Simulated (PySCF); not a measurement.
An unknown is described by computed data only.

Formula: C6H17InO.

* NMR, other nuclei: isotropic shieldings of nuclei other than C and H, by class: 320 (1 O) ppm [GIAO PBE0/pcSseg-1 (def2-TZVP on In)]
* Triplet: lowest triplet excitation (Tamm–Dancoff): 4.17 eV [TDA B3LYP/def2-SVPD]
* 1H NMR: chemical shifts (computed TMS as zero) by class: 1.61 (2 H), 1.20 (9 H), 0.45 (6 H) ppm [GIAO PBE0/pcSseg-1 (def2-TZVP on In)]
* UV, strongest line: among the 10 lowest singlet transitions: S3 at 4.99 eV (248 nm, f = 0.048) [TDDFT B3LYP/def2-SVPD]
* Polarisability: 124.2 au [B3LYP/def2-SVPD]
* Rotational structure: rotational constants A, B, C: 1.144, 1.088, 0.748 GHz [PBE0-D3(BJ)/def2-SVP]
* 13C NMR: chemical shifts (computed TMS as zero) by class: 14.5 (3 C), 3.7 (3 C) ppm [GIAO PBE0/pcSseg-1 (def2-TZVP on In)]
* Dipole: 2.48 D [B3LYP/def2-SVPD]
* UV, first state: lowest singlet excitation: 4.25 eV (292 nm, f = 0.002) [TDDFT B3LYP/def2-SVPD]

The electronic properties come from PySCF, for the isolated species, density fitting. Levels stand in brackets. The structure is a single PBE0-D3(BJ)/def2-SVP conformer in the gas phase; no vibrational or solvent corrections. Atoms past krypton carry effective core potentials; spin–orbit coupling is left out. Each NMR value is the plain mean over a class of atoms that symmetry, rotation or inversion makes alike.

**Question.** Propose a structure and show how it fits.

**Answer.** 6 carbons fall into 2 classes; from least to most shielded: carbon bonded to C and 3 H (14.5 ppm, 3 C), carbon bonded to C, In and 2 H (3.7 ppm, 3 C). Hydrogen classes from least to most shielded: 2 H on an oxygen bonded to In and 2 H (1.61 ppm), 9 H on 3 like atoms (carbon bonded to C and 3 H) (1.20 ppm, a mean of values up to 1.2 ppm apart in this geometry), 6 H on 3 like atoms (carbon bonded to C, In and 2 H) (0.45 ppm, a mean of values up to 0.7 ppm apart in this geometry). The other shieldings belong to: 320 ppm, oxygen bonded to In and 2 H. The optimised geometry has point group C1 and is an asymmetric top. Structure: `C[CH2][In](<-[OH2])([CH2]C)[CH2]C` (In(H2O)Et3). The assignments are read from this structure; whether some other isomer fits the data as well wasn't checked. NMR values of atoms bound to In lack the spin–orbit term that these neighbours bring.

Wall times with 25 atoms in the input: PBE0/pcSseg-1 In:def2-TZVP NMR shielding, 77 s; TDDFT B3LYP/def2-SVPD, 2.5 min; PBE0-D3(BJ)/def2-SVP geometry optimisation, 8.1 min. They ran on one thread of Arm Neoverse V2. The times give a sense of scale, and aren't a controlled comparison. The hosts were shared with other jobs.
